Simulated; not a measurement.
All-electron atom: Fr LXXIV in [Ne] 3s2 3p2. All-electron calculation, scalar-relativistic Kohn-Sham, SCAN, spin-unpolarised, spherical densities, finite nucleus; meta-GGA in the generalised Kohn-Sham scheme; Fermi nuclear charge, rms radius 5.6951 fm. Program: a radial shooting solver on a logarithmic mesh with Libxc functionals.

Unscreened Slater integrals over Kohn-Sham orbitals (hartree).

| integral | value |
|---|---|
| F0(3p,3p) | 6.0313 |
| F2(3p,3p) | 3.0008 |
| F0(3p,3s) | 6.0135 |
| G1(3p,3s) | 3.9016 |
| F0(3p,2p) | 7.9796 |
| F2(3p,2p) | 2.0851 |
| G0(3p,2p) | 0.84313 |
| G2(3p,2p) | 0.93533 |
| F0(3p,2s) | 7.8046 |
| G1(3p,2s) | 0.66812 |
| F0(3s,3s) | 6.0114 |
| F0(3s,2p) | 7.8405 |
| G1(3s,2p) | 0.83852 |
| F0(3s,2s) | 7.7330 |
| G0(3s,2s) | 0.68271 |
| F0(2p,2p) | 16.170 |
| F2(2p,2p) | 7.6193 |
| F0(2p,2s) | 15.274 |
| G1(2p,2s) | 8.8436 |
| F0(2s,2s) | 14.731 |

Derived for the open shells (J is the average intra-shell exchange parameter used in DFT+U). 3p: J = F2/5 = 0.6002 hartree.

Time and hardware: the run behind this needed 0.05 s (wall time) on one thread (processor not recorded).
